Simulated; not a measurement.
Species: Nb V. Configuration: [Kr] 4d0.75 5d0.25 (fractional occupations, a model configuration). Method: scalar-relativistic Kohn-Sham, MS2 meta-GGA, spin-polarised, spherical densities, finite nucleus; open shells are filled with parallel spins first (spin-orbit coupling, left out, can overturn this in heavy ions); meta-GGA in the generalised Kohn-Sham scheme; Fermi nuclear charge, rms radius 4.324 fm; computed with a radial shooting solver on a logarithmic mesh with Libxc functionals.

Normalised radial functions P(r) = r R(r), r in bohr:

```
   r/bohr * 4s up, o 4d up (the largest magnitude, 1.09, reaches the edge; | marks zero, & curves that meet)
 0.005305                             o  *
 0.008171                             o   *
  0.01269                             o    *
   0.0197                             o    *
  0.03059                             o   *
  0.04712                             *o
  0.07316                       *     | o
   0.1136                    *        |   o
   0.1764                            *|       o
   0.2717                             |         o *
   0.4218                             |     o   *
    0.655                 *     o     |
    1.017  *        o                 |
    1.567         o  *                |
    2.432                  o       *  |
    3.777                          o  *
    5.864                             &
    9.033                             &
```

4s up: eigenvalue -107.03 eV, 3 radial nodes at r = 0.0458, 0.185, 0.530 bohr, <r> = 1.14 bohr, 90 % of the charge inside 1.64 bohr. 4d up: eigenvalue -44.856 eV, 1 radial node at r = 0.549 bohr, <r> = 1.59 bohr, 90 % of the charge inside 2.42 bohr.

The run behind this took 0.25 s of wall time on one thread (processor not recorded).
